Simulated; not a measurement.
Cn, 112 electrons, occupied as [Hg] 5f14 6p4 6d10 7s2 7p2 (a chosen configuration; the ground configuration is not known).

All-electron calculation, scalar-relativistic Kohn-Sham, exchange-only B88, spin-unpolarised, spherical densities, point nucleus. Program: a radial shooting solver on a logarithmic mesh with Libxc functionals.

Energy parts (eV):
| part | energy |
|---|---|
| total | -1280594.02 |
| kinetic | 1729949.11 |
| electron-nucleus | -3445654.21 |
| Hartree | 453604.98 |
| exchange | -18493.89 |

Orbitals (lengths in bohr, moments of r in powers of bohr; <r^-3> diverges for s and p1/2):
| orbital | occ. | eigenvalue (eV) | <r^-3> |
|---|---|---|---|
| 1s | 2 | -193828.2 | - |
| 2s | 2 | -39484.28 | - |
| 2p | 6 | -29395.71 | 116500 |
| 3s | 2 | -10576.63 | - |
| 3p | 6 | -7892.257 | 30690 |
| 3d | 10 | -6316.270 | 2680 |
| 4s | 2 | -3023.789 | - |
| 4p | 6 | -2158.194 | 8908 |
| 4d | 10 | -1558.707 | 733.6 |
| 4f | 14 | -1002.006 | 172.1 |
| 5s | 2 | -789.8133 | - |
| 5p | 6 | -502.7045 | 2544 |
| 5d | 10 | -284.6322 | 185.0 |
| 5f | 14 | -85.0882 | 31.63 |
| 6s | 2 | -149.4909 | - |
| 6p | 4 | -71.5860 | 523.1 |
| 6d | 10 | -15.5973 | 23.45 |
| 7s | 2 | -14.0722 | - |
| 7p | 2 | -2.6211 | 35.25 |

The highest occupied level is 7p at -2.621 eV. The density falls to 0.001 e/bohr^3 at r = 4.94 bohr. Summed over all electrons, <r^2> = 99.35 bohr^2, which gives a Langevin (diamagnetic) susceptibility term of -78.7 x 10^-6 cm^3/mol.

Run on one thread of a shared host, so times are rough (Arm Neoverse V2): 0.23 s of CPU time, 0.23 s wall, 15 iterations on 2728 mesh points.
